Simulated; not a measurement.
Coulomb parameter of the 5f shell of the fermium ion Fm+ in the model configuration [Rn] 5f10.5 6d1.5 7s1, as a second difference U = [E(n + 0.25) + E(n - 0.25) - 2 E(n)] / (0.25)^2 with all orbitals relaxed. "Bare": the charge of the atom changes with n. "Screened": the 6d shell takes up the change at fixed total charge, which measures U(5f,5f) + U(6d,6d) - 2 U(5f,6d). All-electron calculation, Dirac Kohn-Sham, PBEsol, spin-unpolarised, spherical densities, point nucleus; open shells are shared between the two j in proportion to 2j + 1. Program: a radial shooting solver on a logarithmic mesh with Libxc functionals.

case                      configuration  E - E(n) (eV)
start             [Rn] 5f10.5 6d1.5 7s1          0.000
bare +0.25       [Rn] 5f10.75 6d1.5 7s1         -4.207
bare -0.25       [Rn] 5f10.25 6d1.5 7s1          5.035
screened +0.25  [Rn] 5f10.75 6d1.25 7s1         -2.438
screened -0.25  [Rn] 5f10.25 6d1.75 7s1          2.648

U(bare) = 13.249 eV, U(screened by 6d) = 3.349 eV, against the Slater integral F0(5f,5f) = 23.069 eV with frozen orbitals.

Cost: 5 timed runs behind this needed 0.33 to 0.34 s of wall time each (median 0.33 s), on one thread (processor not recorded).
